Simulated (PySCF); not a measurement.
niobium atom (Nb), sextet (core potentials on Nb).

Here is a job for PySCF.
```python
from pyscf import gto, scf, dft

mol = gto.Mole()
mol.atom = '''
    Nb    0.000000    0.000000    0.000000
'''
mol.basis = 'def2-tzvp'
mol.ecp = {'Nb': 'def2-tzvp'}
mol.charge = 0
mol.spin = 5
mol.verbose = 4
mol.build()

mf = dft.UKS(mol)
mf.xc = 'wb97x'
mf.kernel()
mf.analyze()
```

### Question
What does this run give for the <S^2>, total energy, HOMO energy, number of basis functions, dipole moment?

### Answer

```json
{
  "<S^2>": "8.751",
  "total_energy": "-1543.7446 eV",
  "HOMO energy": "-4.76 eV",
  "number_of_basis_functions": "40",
  "dipole_moment": "0.00 D"
}
```

These values belong to the state on which the SCF converged: 4d⁵ with an empty 5s shell. That is an excited configuration, since the niobium atom's ground state is 4d⁴5s¹ (also a sextet), so the total and HOMO energies aren't those of the ground state.
